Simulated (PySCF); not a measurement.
The numbers below are computed, except where a source is named.
# C3H11GeOSi

The system: C3H11GeOSi, a small molecule (built as: C site whose three back bonds go to SiH3, CH3, OGeH3; end group CH2); neutral, doublet. The structure, one conformer, was relaxed in the gas phase by PBE0-D3(BJ)/def2-SVP. No frequency run checks that it is a minimum.

SMILES: [CH2]C(C)([SiH3])[O][GeH3]

```csv
atom,x (Å),y (Å),z (Å)
C1,-0.042,-0.506,-0.191
Si2,-1.378,-1.840,-0.612
C3,1.134,-1.141,0.548
O4,-0.764,0.365,0.672
Ge5,-0.283,2.081,0.899
C6,0.343,0.117,-1.471
H7,-2.515,-1.175,-1.310
H8,-1.861,-2.484,0.649
H9,-0.798,-2.895,-1.501
H10,1.876,-0.372,0.817
H11,0.789,-1.623,1.473
H12,1.639,-1.895,-0.075
H13,-0.747,2.930,-0.300
H14,1.245,2.190,1.075
H15,-1.028,2.488,2.177
H16,-0.346,0.808,-1.965
H17,1.175,-0.284,-2.054
```

EPR values by unrestricted B3LYP, IGLO-III on C O Si, def2-TZVP-core on Ge, pcH-1 on H (-core: s and p functions uncontracted, three tight s functions added).

Predict g and the largest hyperfine couplings. Where does the spin sit?

g = 2.0020, 2.0034, 2.0040. The spin sits on C6 (99 %, bonded to 1 C + 2 H) by Mulliken populations.
| atom | isotope | isotropic (MHz) | dipolar, principal values (MHz) |
| --- | --- | --- | --- |
| C6 | 13C | 82.1 | -70.6, -69.8, 140.4 |
| Si2 | 29Si | -137.4 | -19.5, 8.3, 11.2 |
| H17 | 1H | -57.5 | -34.2, -0.1, 34.3 |
| H16 | 1H | -49.5 | -34.0, -0.1, 34.0 |
| H8 | 1H | 55.7 | -2.1, -0.7, 2.8 |
| O4 | 17O | -35.8 | -7.8, 3.1, 4.7 |

How do the isotropic couplings move with BHandHLYP?

C6 82.1 to 109.8 MHz, Si2 -137.4 to -130.9 MHz, H17 -57.5 to -70.2 MHz, H16 -49.5 to -62.3 MHz.

Hyperfine couplings lack scalar relativity, which matters from Cu on.

Run times: two timed runs behind this (inputs of 17 atoms) took 2.9 min of wall time each, on one thread of Intel Xeon 6975P-C. The hosts were shared, so the times are rough.
